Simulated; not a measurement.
Rh(CCH)(CO)4 (C6HO4Rh). Charge 0, multiplicity 3. Geometry r2SCAN-D4/def2-SVP; atoms count from 1.

Cartesian coordinates in Å:
```
Rh -0.071 0.490 -0.027
C 0.446 -1.408 0.389
C 0.741 -2.580 0.615
H 1.025 -3.591 0.847
C -0.218 2.449 0.041
O -0.335 3.587 0.039
C -1.226 0.072 -1.571
O -1.860 -0.315 -2.436
C 1.739 0.547 -1.044
O 2.878 0.496 -0.903
C -1.493 0.217 1.462
O -1.626 0.035 2.589
```

In the def2 sets Rh takes a core potential; there is no spin–orbit coupling. At PBE0-D4/def2-TZVP a singlet of charge 0 lies 2.01 eV below the triplet, each at its own geometry.

Estimate the Mulliken populations from the PBE0/def2-TZVP orbitals of the program.


```
atom  charge (e)  spin (α − β)  d electrons
 Rh1        0.09          1.16         7.52
  C2       -0.12         -0.04            –
  C3       -0.14          0.10            –
  H4        0.16          0.00            –
  C5        0.05          0.05            –
  O6       -0.04          0.01            –
  C7        0.07          0.15            –
  O8       -0.02         -0.03            –
  C9        0.03          0.24            –
 O10       -0.05          0.07            –
 C11        0.03          0.24            –
 O12       -0.05          0.07            –
```
Mulliken values and Mayer orders depend strongly on the basis.

Where does the spin sit?

Summed by element: Rh 1.16, C 0.73, H 0.00, O 0.11, of 2 unpaired in all. Largest on single atoms: Rh1 1.16, C9 0.24, C11 0.24.

And the Mayer bond orders between bonded heavy atoms (over 0.3)?

Rh1–C2 0.94 (2.01 Å); Rh1–C5 0.90 (1.97 Å); Rh1–C7 0.91 (1.97 Å); Rh1–C9 0.77 (2.08 Å); Rh1–C11 0.77 (2.08 Å); C2–C3 2.39 (1.23 Å); C5–O6 2.34 (1.14 Å); C7–O8 2.37 (1.14 Å); C9–O10 2.33 (1.15 Å); C11–O12 2.33 (1.15 Å).
